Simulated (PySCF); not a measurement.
BeO, singlet, geometry from GFN2-xTB (such geometries of metal compounds can be far from the true shape).

Here is a job for PySCF.
```python
from pyscf import gto, scf, dft

mol = gto.Mole()
mol.atom = '''
    Be   -0.000000   -0.000000   -0.863051
    O     0.000000    0.000000    0.431525
'''
mol.basis = 'cc-pvdz'
mol.charge = 0
mol.spin = 0
mol.verbose = 4
mol.build()

mf = dft.RKS(mol)
mf.xc = 'pbe0'
mf.kernel()
mf.analyze()
```

### Question
What does this run give for the HOMO energy, dipole moment, total energy, nuclear repulsion energy, HOMO-LUMO gap?

### Answer

| Item | Result |
|---|---|
| HOMO energy | -7.43 eV |
| dipole moment | 5.84 D |
| total energy | -2443.1323 eV |
| nuclear repulsion energy | 13.0805 Eh |
| HOMO-LUMO gap | 3.55 eV |
